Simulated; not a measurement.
`[AlH2][SiH2][SiH3]` + `FC(F)(F)C[O][GaH2]` → `[AlH2][SiH2][SiH2][GaH2]` + `OCC(F)(F)F`  (formal exchange of groups at the Si–H bond)

Calculated with an electronic-structure code (gas phase, PBE0-D4/def2-TZVP geometries, no zero-point term in ΔE). CCSD(T)/CBS is the MP2 limit (def2-TZVPP, def2-QZVPP) plus CCSD(T) − MP2 in def2-TZVPP, frozen cores. Functionals use def2-TZVPP. B3LYP here is the variant with VWN-RPA as its local correlation; programs differ in this. HSE06 is defined as in plane-wave codes. For Ga outer-core shells are correlated without core-valence functions, which leaves a few kJ/mol of doubt a bond. Scalar relativity is left out up to krypton. One conformer a species, not always the lowest.

```json
{"level": "B97M-V", "ΔE (kJ/mol)": "44.4", "difference from CCSD(T)/CBS": "-2.1"}
{"level": "PBE0-D4", "ΔE (kJ/mol)": "31.8", "difference from CCSD(T)/CBS": "-14.7"}
{"level": "B3LYP-D4", "ΔE (kJ/mol)": "47.5", "difference from CCSD(T)/CBS": "1.0"}
{"level": "r2SCAN0-D4", "ΔE (kJ/mol)": "41.3", "difference from CCSD(T)/CBS": "-5.2"}
{"level": "HSE06-D4", "ΔE (kJ/mol)": "31.2", "difference from CCSD(T)/CBS": "-15.3"}
{"level": "B2PLYP", "ΔE (kJ/mol)": "52.2", "difference from CCSD(T)/CBS": "5.7"}
{"level": "PBE-QIDH", "ΔE (kJ/mol)": "42.0", "difference from CCSD(T)/CBS": "-4.5"}
{"level": "PBE", "ΔE (kJ/mol)": "31.1", "difference from CCSD(T)/CBS": "-15.4"}
{"level": "r2SCANh", "ΔE (kJ/mol)": "42.5", "difference from CCSD(T)/CBS": "-4.0"}
{"level": "CAM-B3LYP", "ΔE (kJ/mol)": "55.5", "difference from CCSD(T)/CBS": "9.0"}
{"level": "LC-ωPBE", "ΔE (kJ/mol)": "44.4", "difference from CCSD(T)/CBS": "-2.1"}
{"level": "RPA@PBE/def2-TZVPP", "ΔE (kJ/mol)": "53.7", "difference from CCSD(T)/CBS": "7.2"}
{"level": "MP2/def2-SVP", "ΔE (kJ/mol)": "65.0", "difference from CCSD(T)/CBS": "18.5"}
{"level": "SCS-MP2/def2-TZVPP", "ΔE (kJ/mol)": "58.1", "difference from CCSD(T)/CBS": "11.6"}
{"level": "CCSD/def2-TZVPP", "ΔE (kJ/mol)": "50.8", "difference from CCSD(T)/CBS": "4.3"}
{"level": "HF/def2-QZVPP", "ΔE (kJ/mol)": "63.1", "difference from CCSD(T)/CBS": "16.6"}
{"level": "CCSD(T)/CBS", "ΔE (kJ/mol)": "46.5", "difference from CCSD(T)/CBS": "0"}
```

Largest T1 diagnostic among the species: 0.014.

Leaving LDA and LC-ωPBE aside and taking each functional with its dispersion term where it has one, the values, not all of them listed here, spread over 24.0 kJ/mol, from PBE-D4 to CAM-B3LYP-D4. LDA lies +3.3 kJ/mol from PBE without D4. At CCSD(T), def2-SVP lies +16.0 kJ/mol from the extrapolated value and def2-TZVPP +3.4 kJ/mol. In def2-TZVPP, CCSD(T) changes the Hartree–Fock value by −11.6 kJ/mol (the triples alone add −0.9 kJ/mol) and MP2 changes it by −8.0 kJ/mol.

CCSD(T)/CBS has its own doubt, a few kJ/mol and more with outer-core shells, so smaller differences from it don't rank the levels.

Wall-clock times of runs on species here (9 to 12 atoms): PBE-D4/def2-TZVPP single point (4 runs), 0.75 to 4 s each on 2 to 4 threads; PBE0-D4/def2-TZVPP single point (4 runs), 0.8 to 6 s each on 2 to 4 threads; CCSD(T)/def2-SVP single point (4 runs), 1.6 to 27 s each on 2 to 4 threads; B97M-V/def2-TZVPP single point (4 runs), 2 to 15 s each on 2 to 4 threads; CCSD(T)/def2-TZVPP single point (4 runs), 11 s to 4.4 min each on 2 to 4 threads, plus one NVIDIA H100 GPU for one of the runs; PBE0-D4/def2-TZVP vibrational analysis (4 runs), 39 s to 4.6 min each on 2 to 4 threads. They ran on various AMD EPYC, Arm Neoverse and Intel Xeon processors. The hosts and some GPUs were shared, so the times are rough. The program was a development build.
